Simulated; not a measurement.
All-electron atom: Fl in [Rn] 5f14 6d10 7s2 7p2 (a chosen configuration; the ground configuration is not known).

Calculated with a radial shooting solver on a logarithmic mesh with Libxc functionals: scalar-relativistic Kohn-Sham, BLYP, spin-polarised, spherical densities, point nucleus; open shells are filled with parallel spins first (spin-orbit coupling, left out, can overturn this in heavy ions).

Energy parts (eV):
total: -1345271.42
kinetic: 1856781.09
electron-nucleus: -3656610.61
Hartree: 473914.30
exchange-correlation: -19356.21

Orbitals (lengths in bohr, moments of r in powers of bohr):
orbital	occ.	eigenvalue (eV)	<r^2>	<r>	<1/r>
1s up	1	-203931.8	0.0001291	0.009354	203.6
1s down	1	-203931.8	0.0001291	0.009354	203.6
2s up	1	-41930.42	0.001877	0.03942	47.75
2s down	1	-41930.42	0.001877	0.03942	47.75
2p up	3	-30724.04	0.002035	0.04060	32.16
2p down	3	-30724.04	0.002035	0.04060	32.16
3s up	1	-11278.35	0.01232	0.1035	16.76
3s down	1	-11278.35	0.01232	0.1035	16.76
3p up	3	-8305.357	0.01527	0.1145	12.60
3p down	3	-8305.351	0.01527	0.1145	12.60
3d up	5	-6637.609	0.01310	0.1059	11.29
3d down	5	-6637.604	0.01310	0.1059	11.29
4s up	1	-3251.878	0.05511	0.2208	7.270
4s down	1	-3251.869	0.05511	0.2208	7.270
4p up	3	-2294.448	0.07161	0.2511	5.740
4p down	3	-2294.439	0.07161	0.2511	5.740
4d up	5	-1660.607	0.07735	0.2595	5.121
4d down	5	-1660.599	0.07735	0.2595	5.121
4f up	7	-1081.080	0.06959	0.2459	4.754
4f down	7	-1081.071	0.06959	0.2459	4.754
5s up	1	-860.7926	0.2112	0.4345	3.439
5s down	1	-860.7767	0.2112	0.4345	3.439
5p up	3	-541.6814	0.2899	0.5084	2.750
5p down	3	-541.6670	0.2899	0.5084	2.750
5d up	5	-309.2707	0.3703	0.5721	2.351
5d down	5	-309.2522	0.3703	0.5721	2.351
6s up	1	-164.6492	0.8562	0.8771	1.578
6s down	1	-164.6068	0.8563	0.8771	1.578
5f up	7	-97.8176	0.5245	0.6729	1.924
5f down	7	-97.7916	0.5244	0.6728	1.924
6p up	3	-77.0858	1.368	1.106	1.195
6p down	3	-77.0509	1.366	1.105	1.195
6d up	5	-16.8371	2.782	1.554	0.8348
6d down	5	-16.6564	2.736	1.543	0.8398
7s up	1	-15.8029	5.272	2.163	0.5932
7s down	1	-15.2770	5.182	2.144	0.5995
7p up	2	-3.4298	14.87	3.582	0.3498

The highest occupied level is 7p up at -3.430 eV. Summed over all electrons, <r^2> = 93.46 bohr^2, which gives a Langevin (diamagnetic) susceptibility term of -74 x 10^-6 cm^3/mol.

Cost: the calculation behind this took 0.44 s of wall time on one thread (processor not recorded).
